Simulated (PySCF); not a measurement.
# Mayer bond orders and bond lengths

ZnBr2(py)2, C10H10Br2N2Zn (singlet state).
Cartesian coordinates in Å at the PBE0-D3(BJ)/def2-SVP level; atoms count from 1:
```xyz
25
C10H10Br2N2Zn angstrom
Zn     1.739   -0.018    1.069
Br     1.351   -0.029    3.397
Br     3.626   -0.028   -0.356
N      0.583    1.603    0.369
C     -0.446    2.058    1.089
C     -1.252    3.100    0.643
C     -0.965    3.686   -0.588
C      0.118    3.213   -1.325
C      0.870    2.163   -0.809
H     -0.600    1.572    2.059
H     -2.086    3.445    1.256
H     -1.576    4.510   -0.966
H      0.386    3.650   -2.289
H      1.742    1.751   -1.328
N      0.560   -1.614    0.351
C      0.803   -2.123   -0.860
C      0.041   -3.157   -1.391
C     -1.007   -3.671   -0.631
C     -1.251   -3.139    0.634
C     -0.436   -2.109    1.091
H      1.654   -1.684   -1.394
H      0.274   -3.552   -2.382
H     -1.625   -4.485   -1.018
H     -2.056   -3.518    1.265
H     -0.556   -1.662    2.085
```

Bond orders from the PBE0/pcSseg-1 (pcSseg-2 on Zn) density (PySCF). Geometry: PBE0-D3(BJ)/def2-SVP; no solvent, vibrations or thermal averaging. The calculation is non-relativistic, for bromine too.

(1) Give the Mayer order of every bond between heavy atoms, beside its length.

(2) And the bonds to hydrogen?

(3) Sum the orders of all bonds at each heavy atom with more than one neighbour.

Answers

(1) 
```json
{"bond": "Zn1–Br2", "length (Å)": "2.359", "Mayer order": "0.716"}
{"bond": "Zn1–Br3", "length (Å)": "2.365", "Mayer order": "0.710"}
{"bond": "Zn1–N4", "length (Å)": "2.110", "Mayer order": "0.235"}
{"bond": "Zn1–N15", "length (Å)": "2.110", "Mayer order": "0.234"}
{"bond": "N4–C5", "length (Å)": "1.336", "Mayer order": "1.326"}
{"bond": "N4–C9", "length (Å)": "1.336", "Mayer order": "1.328"}
{"bond": "C5–C6", "length (Å)": "1.390", "Mayer order": "1.415"}
{"bond": "C6–C7", "length (Å)": "1.393", "Mayer order": "1.415"}
{"bond": "C7–C8", "length (Å)": "1.393", "Mayer order": "1.417"}
{"bond": "C8–C9", "length (Å)": "1.390", "Mayer order": "1.413"}
{"bond": "N15–C16", "length (Å)": "1.336", "Mayer order": "1.327"}
{"bond": "N15–C20", "length (Å)": "1.336", "Mayer order": "1.327"}
{"bond": "C16–C17", "length (Å)": "1.390", "Mayer order": "1.413"}
{"bond": "C17–C18", "length (Å)": "1.393", "Mayer order": "1.416"}
{"bond": "C18–C19", "length (Å)": "1.393", "Mayer order": "1.416"}
{"bond": "C19–C20", "length (Å)": "1.391", "Mayer order": "1.414"}
```

(2) C–H: 0.93 to 0.97 (10 bonds).

(3) Zn1 1.895, N4 2.889, C5 3.676, C6 3.792, C7 3.801, C8 3.792, C9 3.672, N15 2.888, C16 3.671, C17 3.791, C18 3.801, C19 3.792, C20 3.675. Orders between atoms that aren't bonded are not in these sums.

For a closed shell the Mayer order of atoms A and B is Σ (PS)μν (PS)νμ over the basis functions μ on A and ν on B, with P the density and S the overlap matrix.

The PBE0/pcSseg-1 Zn:pcSseg-2 NMR shielding run behind this (25 atoms in its input) took 2.2 min on 2 threads of AMD EPYC 9R45, with a peak memory of 3.6 GiB. The host was shared with other jobs.
